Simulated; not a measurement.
trans-[CrCl2(acac)2]2- (C10H14Cl2CrO4²⁻). The state is a triplet with charge -2. Geometry r2SCAN-D4/def2-SVP; atoms count from 1.

```tsv
atom	x (Å)	y (Å)	z (Å)
Cr1	0.0034	-0.0039	0.0044
Cl2	-1.1628	1.4376	-1.5585
Cl3	1.1689	-1.4442	1.5662
O4	-1.7085	-0.5623	0.7697
C5	-2.3217	-0.0014	1.7412
C6	-3.6383	-0.6497	2.1158
C7	-1.8753	1.1337	2.4497
C8	-0.6678	1.8072	2.1706
C9	-0.2762	3.0170	2.9935
O10	0.1694	1.4891	1.2583
H11	-4.1402	-0.1464	2.9592
H12	-4.3195	-0.6512	1.2438
H13	-3.4724	-1.7112	2.3796
H14	-2.5028	1.5141	3.2642
H15	-1.0185	3.2667	3.7701
H16	-0.1413	3.8937	2.3322
H17	0.7032	2.8422	3.4778
O18	1.7169	0.5525	-0.7591
C19	2.3256	-0.0032	-1.7364
C20	3.6350	0.6538	-2.1211
C21	1.8752	-1.1335	-2.4499
C22	0.6699	-1.8096	-2.1676
C23	0.2749	-3.0159	-2.9942
O24	-0.1615	-1.4983	-1.2477
H25	4.1375	0.1493	-2.9633
H26	3.4603	1.7125	-2.3912
H27	4.3189	0.6661	-1.2515
H28	2.4976	-1.5081	-3.2710
H29	1.0115	-3.2591	-3.7782
H30	-0.7087	-2.8405	-3.4694
H31	0.1475	-3.8970	-2.3372
```

Single mean-field runs in def2-TZVP are fitted with def2-universal-jkfit. A multiply charged anion in the gas phase is held together partly by the finite basis. The charge -2 triplet is spin-contaminated (final ⟨S²⟩ up to 2.71, 2.00 for a pure state). The highest occupied level of the charge -2 triplet lies above zero (up to 4.06 eV). The electron is either unbound and held by the finite basis, or the level is raised by self-interaction error. The name describes the quintet; other states may take another shape.

(1) Estimate the Mulliken populations of the heavy atoms from the PBE0/def2-TZVP orbitals of the program.

(2) Where does the spin sit?

(3) And the Mayer bond orders between heavy atoms (over 0.3)?

Results:

(1) 
```
atom  charge (e)  spin (α − β)  d electrons
 Cr1        0.36          2.95         4.60
 Cl2       -0.59         -0.03            –
 Cl3       -0.59         -0.04            –
  O4       -0.39         -0.06            –
  C5        0.48         -0.20            –
  C6       -0.40          0.02            –
  C7       -0.53          0.11            –
  C8        0.48         -0.20            –
  C9       -0.40          0.02            –
 O10       -0.39         -0.06            –
 O18       -0.39         -0.06            –
 C19        0.48         -0.20            –
 C20       -0.40          0.02            –
 C21       -0.53          0.11            –
 C22        0.48         -0.20            –
 C23       -0.40          0.02            –
 O24       -0.39         -0.06            –
```
Mulliken values depend strongly on the basis.

(2) Summed by element: Cr 2.95, Cl -0.07, O -0.24, C -0.51, H -0.13, of 2 unpaired in all. Largest on single atoms: Cr1 2.95, C22 -0.20, C19 -0.20.

(3) Cr1–Cl2 0.78 (2.42 Å); Cr1–Cl3 0.79 (2.42 Å); Cr1–O4 0.61 (1.96 Å); Cr1–O10 0.61 (1.96 Å); Cr1–O18 0.61 (1.96 Å); Cr1–O24 0.61 (1.96 Å); O4–C5 1.34 (1.28 Å); C5–C6 0.98 (1.51 Å); C5–C7 1.36 (1.41 Å); C7–C8 1.36 (1.41 Å); C8–C9 0.98 (1.51 Å); C8–O10 1.34 (1.28 Å); O18–C19 1.34 (1.28 Å); C19–C20 0.98 (1.51 Å); C19–C21 1.36 (1.41 Å); C21–C22 1.36 (1.41 Å); C22–C23 0.98 (1.51 Å); C22–O24 1.34 (1.28 Å).
